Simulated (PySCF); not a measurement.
Unknown compound

An unknown has the formula C4H9FSi. Its calculated NMR data are:

¹H NMR (400 MHz, computed): δ 3.89 (m, 3H), 2.61 (m, 2H), 2.27 (m, 2H), 1.91 (m, 1H), 1.59 (m, 1H).

¹³C{¹H} NMR (computed): δ 91.8 (C), 35.4 (CH2), 12.1 (CH2).

- GIAO PBE0/pcSseg-1 shieldings
- geometry: GFN2-xTB
- program: PySCF 2.14
- in vacuum, non-relativistic, equivalent nuclei averaged, a single conformation

Referencing at the same level of theory: TMS for ¹H and ¹³C.

Problem. Which of these isomers gave the spectra?
A. C[C@@H]1[SiH2]C[C@H]1F
B. FC1([SiH3])CCC1
C. C=C(F)CC[SiH3]
D. C[C@@H]1C[SiH2][C@H]1F
E. C[C@@H]1[SiH2]C[C@@H]1F

Solution. B. 

- The formula gives 1 degree of unsaturation (1 ring in the answer).
- 3 carbon signals for 4 carbons: some carbons are equivalent by symmetry or fast rotation.
- Carbon types of the structure: 1 × C, 3 × CH2, leaving 3 H on heteroatoms.
- δC 91.8: fully substituted sp3 carbon bonded to F and Si; deshielded by the electronegative neighbour.
- δC 35.4, 12.1: sp3 CH2 in a ring; a saturated carbon with 2 carbon neighbours and no heteroatom attached.
- δH 3.89: hydrogen on a silicon bonded to C.
- δH 2.61, 2.27, 1.91, 1.59: hydrogen on an sp3 CH2 in a ring.

The others: C[C@@H]1[SiH2]C[C@@H]1F would give 4 carbon signals, not 3; C[C@@H]1C[SiH2][C@H]1F would give 4 carbon signals, not 3; C[C@@H]1[SiH2]C[C@H]1F would give 4 carbon signals, not 3; C=C(F)CC[SiH3] would give 4 carbon signals, not 3.

Splittings by ¹⁹F in the carbon and heteronuclear signals aren't shown, as no couplings were computed. Shifts are as computed. Against solution values, carbons near 30 ppm lie about +3 ppm off and those near 130 ppm about +5 ppm. Of 1211 compounds with measured shifts, 218 miss one by over three times the rms of a fit or turn the order of signals round; such compounds aren't used in these exercises. Multiplicities follow the n + 1 count of equivalent neighbours, as no J values were calculated; m marks all less simple cases, F and P coupling included.

Time and hardware: 5 timed runs behind this (PBE0/pcSseg-1 NMR shielding; inputs of 15 atoms) took 10 to 22 s of wall time each (median 17 s), on one thread of Arm Neoverse V1 or Arm Neoverse V2 (where recorded). Some hosts were shared with other jobs, which can slow a run.
